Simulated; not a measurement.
Reaction (redistribution): `BS[SiH2]OC` + `B[NH][AlH2]` → `BN[SiH2]OC` + `B[S][AlH2]`

Computed with an electronic-structure code on PBE0-D4/def2-TZVP structures; ΔE is electronic, products minus reactants. CCSD(T)/CBS is the MP2 limit (def2-TZVPP, def2-QZVPP) plus CCSD(T) − MP2 in def2-TZVPP, frozen cores. Functionals use def2-TZVPP. B3LYP here is the variant with VWN-RPA as its local correlation; programs differ in this. One conformer a species, not always the lowest.

Problem. Is it downhill or uphill in electronic energy at CCSD(T)/CBS, and by how much? (Estimate.)

Solution. The calculation gave: Downhill: ΔE = -3.7 kcal/mol.

Problem. What do these levels give: PBE-D4, ωB97X-V, ωB97M-V, B2PLYP, PBE, B3LYP, MP2/def2-TZVPP, CCSD(T)/def2-TZVPP, HF/def2-QZVPP, SCS-MP2/def2-QZVPP, MP2/CBS(def2), CCSD/CBS(def2)? (Best estimate.)

Solution. The calculation gave: PBE-D4 -2.4, ωB97X-V -3.3, ωB97M-V -3.3, B2PLYP -3.5, PBE -2.9, B3LYP -3.7, MP2/def2-TZVPP -3.2, CCSD(T)/def2-TZVPP -3.6, HF/def2-QZVPP -5.7, SCS-MP2/def2-QZVPP -3.5, MP2/CBS(def2) -3.3, CCSD/CBS(def2) -4.0 kcal/mol.

Largest T1 diagnostic among the species: 0.014.

In def2-TZVPP, CCSD(T) changes the Hartree–Fock value by +2.1 kcal/mol (the triples alone add +0.4 kcal/mol) and MP2 changes it by +2.5 kcal/mol. From PBE to PBE0 (25 % exact exchange), in def2-TZVPP and without D4, ΔE moves by −0.8 kcal/mol.

Wall times of runs on species here (7 to 13 atoms): PBE-D4/def2-TZVPP single point (4 runs), 1.6 to 5.5 s each; B97M-V/def2-TZVPP single point (3 runs), 5.5 to 16 s each; MP2/def2-QZVPP single point (4 runs), 8.5 to 45 s each; CCSD(T)/def2-TZVPP single point (4 runs), 15 s to 4.2 min each. They ran on 2 to 4 threads of various Arm Neoverse and Intel Xeon processors. The hosts were shared, and the program was a development build.
